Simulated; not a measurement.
Task: Predict a relaxed structure of ZnMe(OMe) (C2H6OZn), charge 0, singlet, at PBE-D4/def2-SVP.

Result: 
```xyz
10

Zn   -0.019   -0.623   -0.015
C    -0.870   -2.027   -1.023
H    -1.886   -1.723   -1.345
H    -0.966   -2.944   -0.406
H    -0.282   -2.279   -1.928
O     0.854    0.546    1.023
C     0.795    1.940    0.931
H    -0.230    2.366    1.089
H     1.162    2.350   -0.046
H     1.443    2.395    1.719
```
The metal has 2 neighbours: C 1.93 Å, O 1.79 Å. This is one stationary point.

Time and hardware: the PBE-D4/def2-SVP relaxation behind this (10 atoms in its input) took 20 s (wall time) on 4 threads of Intel Xeon at 2.7 GHz. The host was shared, so the time is rough. The program was a development build.
